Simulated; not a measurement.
The tellurium ion Te2+, configuration [Kr] 4d10 5s2 5p2.

All-electron calculation, scalar-relativistic Kohn-Sham, PW91, spin-unpolarised, spherical densities, finite nucleus; Fermi nuclear charge, rms radius 4.7423 fm. Program: a radial shooting solver on a logarithmic mesh with Libxc functionals.

Energy parts (hartree):
| part | energy |
|---|---|
| total | -6794.21400 |
| kinetic | 7118.20687 |
| electron-nucleus | -16398.80303 |
| Hartree | 2662.29376 |
| exchange-correlation | -175.91161 |

Orbitals (lengths in bohr, moments of r in powers of bohr):
orbital  occ.  eigenvalue (hartree)   <1/r>
1s          2             -1163.131   55.57
2s          2             -178.9828   12.72
2p          6             -160.7652   12.19
3s          2             -36.19264   4.544
3p          6             -30.26970   4.323
3d         10             -21.30816   4.088
4s          2              -6.75640   1.823
4p          6              -4.91995   1.665
4d         10              -2.24367   1.372
5s          2              -1.20616  0.6581
5p          2              -0.82280  0.5479

The highest occupied level is 5p at -22.390 eV. Summed over all electrons, <r^2> = 40.18 bohr^2, which gives a Langevin (diamagnetic) susceptibility term of -31.8 x 10^-6 cm^3/mol. For comparison, the ionisation energy in NIST's Atomic Spectra Database is 27.84 eV (measured). In exact Kohn-Sham theory the highest level is minus the ionisation energy, but local and semilocal functionals leave it too shallow, through self-interaction and a potential that decays too fast; potentials with the right tail come closer. The electron density at the nucleus is 2.35e+05 e/bohr^3 (large components only).

Beside tabulated values, note that spin-unpolarised runs miss the spin-polarisation part of the exchange energy of open shells.

Time and hardware: the run behind this needed 0.09 s (wall time) on one thread (processor not recorded).
